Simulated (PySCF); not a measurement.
Structure problem from calculated spectra and properties.

Formula: C3H12O2Si3.

| Quantity | Value |
| --- | --- |
| NMR, other nuclei | isotropic shieldings of nuclei other than C and H, by class: -462 (1 O), 343 (1 O), 370 (1 Si), 402 (1 Si), 467 (1 Si) ppm [GIAO PBE0/pcSseg-1] |
| 1H NMR | chemical shifts (computed TMS as zero) by class: 5.70 (2 H), 5.02 (2 H), 3.45 (3 H), 2.65 (2 H), 1.13 (3 H) ppm [GIAO PBE0/pcSseg-1] |
| 13C NMR | chemical shifts (computed TMS as zero) by class: 252.4 (1 C), 45.7 (1 C), 7.5 (1 C) ppm [GIAO PBE0/pcSseg-1] |
| Rotational structure | rotational constants A, B, C: 1.652, 0.724, 0.566 GHz [GFN2-xTB] |
| Dipole | 2.90 D [PBE0/pcSseg-1] |

Electronic properties: PySCF, gas phase, density fitting. Levels stand in brackets. The structure is a single GFN2-xTB conformer in the gas phase; no vibrational or solvent corrections. GFN2-xTB frequencies show an imaginary mode (47i cm⁻¹), so this geometry is no minimum at that level. NMR values are class means; diastereotopic atoms form classes of their own.

Question: Propose a structure and show how it fits.

Answer: Numbering: `[CH3:1][CH2:2][C:3](=[O:4])[SiH2:5][O:6][SiH2:7][SiH3:8]`. Its formula, C3H12O2Si3, gives 1 degree of unsaturation: 0 rings and 1 π bond in the structure found. 3 carbons fall into 3 classes; from least to most shielded: carbonyl carbon [C3] (252.4 ppm), sp3 carbon next to a carbonyl [C2] (45.7 ppm), methyl carbon [C1] (7.5 ppm). Hydrogen classes from least to most shielded: 2 H on an oxygen-bound silicon, Si7 (5.70 ppm), 2 H on an oxygen-bound silicon, Si5 (5.02 ppm), 3 H on an SiH3 silicon, Si8 (3.45 ppm), 2 H on an sp3 carbon next to a carbonyl, C2 (2.65 ppm), 3 H on a methyl carbon, C1 (1.13 ppm). The other shieldings belong to: -462 ppm, carbonyl oxygen [O4]; 343 ppm, siloxane oxygen [O6]; 370 ppm, oxygen-bound silicon [Si7]; 402 ppm, oxygen-bound silicon [Si5]; 467 ppm, SiH3 silicon [Si8]. The optimised geometry has point group C1 and is an asymmetric top. Structure: `CCC(=O)[SiH2]O[SiH2][SiH3]`. Computed isomers that give other values at the same levels: `[SiH3]O/C=C/C[SiH2]O[SiH3]` (13C chemical shifts (computed TMS as zero) by class: 147.0 (1 C), 114.7 (1 C), 19.6 (1 C) ppm); `C[SiH2]CC(=O)O[SiH2][SiH3]` (13C chemical shifts (computed TMS as zero) by class: 182.3 (1 C), 25.6 (1 C), -7.1 (1 C) ppm); `CO[SiH2]C([SiH3])([SiH3])C=O` (13C chemical shifts (computed TMS as zero) by class: 210.1 (1 C), 54.0 (1 C), 30.6 (1 C) ppm). The assignments are read from this structure; whether some other isomer fits the data as well wasn't checked.

The values belong to the conformer `[CH3:1][CH2:2][C:3](=[O:4])[SiH2:5][O:6][SiH2:7][SiH3:8]`: C1–C2–C3–O4 0°, C2–C3–Si5–O6 179°, C3–Si5–O6–Si7 -1°, Si5–O6–Si7–Si8 69°.

Time and hardware: 4 timed runs behind this (PBE0/pcSseg-1 NMR shielding; inputs of 20 atoms) took 67 s to 2.3 min of wall time each, on one thread of various Arm Neoverse and Intel Xeon processors. The hosts were shared with other jobs.
